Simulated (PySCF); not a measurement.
# Computed properties of CH₅NSZn, SMILES C[S][Zn][NH2]

CH5NSZn, SMILES C[S][Zn][NH2]. Geometry: ωB97X-D3(BJ)/def2-SVP. The structure was generated by enumeration; whether it is a known compound was not checked. The values are those of a single conformer. All values are computed for the isolated molecule unless a solvent is named; none is compared with measurement here.

**Structure.** The optimised structure has Cs symmetry. All 21 harmonic modes at ωB97X-D3(BJ)/def2-SVP (PySCF) are real, so it is a minimum. With heavy atoms numbered as in [Zn:1]([NH2:2])[S:5][CH3:6], the shortest bond between them is Zn1–N2 at 1.809 Å and the longest Zn1–S5 at 2.164 Å.

**Vibrations.** The strongest infrared lines (harmonic, unscaled, degenerate partners summed) lie at 238 cm⁻¹ (170 km/mol, H 82 %, N 16 %), 707 cm⁻¹ (73 km/mol, N 62 %, Zn 25 %, H 12 %), 694 cm⁻¹ (38 km/mol, H 85 %, N 14 %). The softest mode is at 93 cm⁻¹ and the zero-point energy is 40.0 kcal/mol.

**Electronic structure.** M06-2X/def2-TZVP (PySCF) places the frontier levels at -7.80 and -0.01 eV, a gap of 7.79 eV, and gives a dipole moment of 2.22 D and a mean polarisability of 62.8 bohr³. PBE/def2-TZVP (PySCF) at the same geometry gives -5.47 and -1.36 eV, so its gap is 3.68 eV narrower. An orbital gap is neither the optical nor the fundamental gap.

**Excitations.** TDA-M06-2X/def2-SVPD (PySCF) has S1 at 4.84 eV (256 nm, f = 0.017, weak); the most intense of the 10 singlets computed lies at 6.73 eV (f = 0.31). T1 (TDA) is at 4.64 eV, 0.20 eV under S1. TDA-PBE/def2-SVPD (PySCF) puts S1 at 4.20 eV. No vertical singlet excitation falls in the visible range (under 3.1 eV).

**NMR.** GIAO shifts at B3LYP/pcSseg-1 (PySCF) (non-relativistic, atoms alike by connectivity averaged): ¹³C at 13.9 ppm against TMS; ¹H from 0.0 to 2.3 ppm against TMS.
